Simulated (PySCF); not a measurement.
A mixed set of molecules. Level of theory: TDDFT wB97X-D/def2-SVPD, vertical, gas phase, core orbitals frozen in the response in PySCF. Geometries: GFN2-xTB; one conformer of each isolated species. Triplets are in the Tamm–Dancoff approximation. 'Strongest' means the level of largest summed f among the lowest 8 singlets; it needn't be the same kind of state in each.

Question: Rank by computed lowest singlet excitation energy, lowest first.
A. `O=COC[SiH]1COC1`
B. `[SiH3]S[Si@@H]([SiH3])S`
C. `C=C(C(C)C)C=C`
D. `COC[Si@H]1COC1=O`
E. `C=C[C@@H](F)C1=CC[C@H]1F`

Answer: D (4.85 eV), B (5.36 eV), C (5.84 eV), A (5.98 eV), E (6.58 eV).

```
                  SMILES  S1 (eV)  f (S1)  strongest (eV)  HOMO (eV)  α (au)  T1 (eV)    S1 mainly
        COC[Si@H]1COC1=O     4.85   0.006            6.62      -9.27    83.1     4.21    H→L (66%)
 [SiH3]S[Si@@H]([SiH3])S     5.36   0.005            6.92      -9.05   125.8     5.02    H→L (86%)
           C=CC(=C)C(C)C     5.84   0.535            5.84      -8.47    87.0     3.37    H→L (97%)
         O=COC[SiH]1COC1     5.98   0.003            7.48      -8.76    80.6     5.66  H-1→L (59%)
C=C[C@@H](F)C1=CC[C@H]1F     6.58   0.408            6.58      -9.40    81.3     4.31    H→L (92%)
```

H and L stand for HOMO and LUMO.

Time and hardware: 5 timed runs behind this (TDDFT wB97X-D/def2-SVPD; inputs of 13 to 19 atoms) took 45 s to 2.4 min of wall time each (median 2.2 min), on one thread of Arm Neoverse N1 or Intel Xeon at 2.5 GHz (where recorded). Some hosts were shared with other jobs, which can slow a run.
